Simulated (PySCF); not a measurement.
The aim was a calculation of CHF2, doublet, at a GFN2-xTB geometry with DF-MP2/def2-SVP (PySCF).

Input for PySCF:
```python
from pyscf import gto, scf, mp

mol = gto.Mole()
mol.atom = '''
    C     0.064014   -0.000538    0.500388
    F    -0.080716    1.095665   -0.231130
    F    -0.060291   -1.095920   -0.236100
    H     0.884973    0.005520    1.202744
'''
mol.basis = 'def2-svp'
mol.charge = 0
mol.spin = 1
mol.verbose = 3
mol.build()

mf = scf.UHF(mol)
mf = mf.density_fit(auxbasis='def2-universal-jkfit')
mf.kernel()

pt = mp.MP2(mf, frozen=[1, 2, 3])
pt.kernel()
print('E(MP2) = %.10f' % pt.e_tot)
```

What the program printed (banner, timings and long lists left out):

```
converged SCF energy = -237.075228479164  <S^2> = 0.75592128  2S+1 = 2.0059125
E(DFUMP2) = -237.499948876928  E_corr = -0.424720397764898
E(SCS-DFUMP2) = -237.481375828609  E_corr = -0.406147349445236
E(MP2) = -237.4999488769
```

Task: Diagnose this run.

Result: The frozen orbitals were listed from 1, but PySCF counts from 0. The run ends without an error, but with the wrong result: -237.49995 Eh against -237.55364 Eh for the correct input (33.69 kcal/mol). Signs: MP2 correlation energy -0.4247 Eh in place of -0.4784 Eh. Mend: frozen=3.
```diff
-pt = mp.MP2(mf, frozen=[1, 2, 3])
+pt = mp.MP2(mf, frozen=3)
 pt.kernel()
```
